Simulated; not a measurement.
A nudged elastic band was laid between two geometries of FGeH$_{6}$N$_{2}$P (11 atoms, charge 0, multiplicity 1).

Level of theory: RKS PBE0-D4/def2-SVP.

| Item | Value |
| --- | --- |
| movable images | 9 |
| climbing image | yes |
| spring | 5.0 eV/Å² |
| optimiser | quadratic models (default) |
| start path | through a guess of the saddle point |
| force threshold | 0.05 eV/Å |
| iteration limit | 60 |
| end points | relaxed |

Image 0:

```xyz
11
Properties=species:S:1:pos:R:3
N -1.287 0.982 0.493
P 0.410 0.821 0.678
N 0.802 -0.683 1.409
Ge 0.685 0.068 -1.484
F -0.548 -1.195 -1.602
H -1.785 1.469 1.231
H -1.824 0.208 0.108
H 0.310 -1.524 1.117
H 0.945 -0.664 2.414
H 2.025 -0.636 -1.770
H 0.331 1.098 -2.572
```

Image 10:

```xyz
11
Properties=species:S:1:pos:R:3
N -1.387 1.269 0.230
P 0.088 0.498 -0.006
N 0.515 -0.597 1.169
Ge -0.038 -0.941 -2.028
F 0.654 -2.256 -0.966
H -1.555 1.798 1.081
H -2.202 0.734 -0.057
H 0.710 -1.526 0.787
H 0.970 -0.352 2.040
H 1.370 -0.294 -2.442
H 0.940 1.611 0.211
```

**Question.** What changes between the two ends?

**Answer.** Bonds broken: Ge4–H11. Bonds formed: P2–H11.

**Question.** What energy profile does the band end with?

**Answer.** The forces met the threshold. The highest image is number 5 of 0 to 10, 214.9 kJ/mol above the first end and 187.0 kJ/mol above the last; the last end lies 27.8 kJ/mol above the first. The profile has 2 maxima (images 1, 5) with wells between them (image 3): this band takes more than one step, which may be the mechanism or a detour left from its start path. Neighbouring images differ by up to 1.5 eV, so the band resolves the path poorly. A vibrational analysis at the climbing image gives one clearly imaginary mode, 805i cm⁻¹: a first-order saddle point. The orbitals stay closed-shell, which can raise the energy where a bond breaks towards radicals; this wasn't checked here.

| image | path coordinate (Å) | energy (kJ/mol) | Ge4–H11 (Å) | P2–H11 (Å) |
| --- | --- | --- | --- | --- |
| 0 | 0.00 | 0.0 | 1.54 | 3.26 |
| 1 | 1.47 | 22.5 | 1.54 | 3.28 |
| 2 | 2.95 | 21.4 | 1.55 | 3.32 |
| 3 | 4.42 | 7.8 | 1.54 | 3.13 |
| 4 | 5.89 | 65.6 | 1.55 | 2.75 |
| 5 | 7.36 | 214.9 | 1.83 | 1.80 |
| 6 | 8.59 | 80.8 | 2.64 | 1.44 |
| 7 | 9.82 | 70.2 | 3.07 | 1.43 |
| 8 | 11.05 | 46.2 | 3.38 | 1.42 |
| 9 | 12.28 | 31.5 | 3.54 | 1.42 |
| 10 | 13.51 | 27.8 | 3.53 | 1.42 |

**Question.** What is the geometry of the highest image?

**Answer.** 
```xyz
11
Properties=species:S:1:pos:R:3:forces:R:3
N -1.251 0.725 0.685 0.00 0.00 0.00
P 0.278 0.117 0.238 0.00 0.00 0.00
N 0.719 -0.310 1.811 0.00 0.00 0.00
Ge 0.143 -0.462 -1.982 0.00 0.00 0.00
F -0.599 -1.650 -3.079 0.00 0.00 0.00
H -1.201 1.561 1.264 0.00 0.00 0.00
H -1.879 0.870 -0.100 0.00 0.00 0.00
H 1.634 -0.717 1.965 0.00 0.00 0.00
H 0.016 -0.551 2.505 0.00 0.00 0.00
H 1.672 -0.790 -2.075 0.00 0.00 0.00
H 0.533 1.149 -1.211 0.00 0.00 0.00
```

Run time: 17 min on 2 threads of Arm Neoverse V1, with other jobs on the host, peak memory 0.33 GiB.
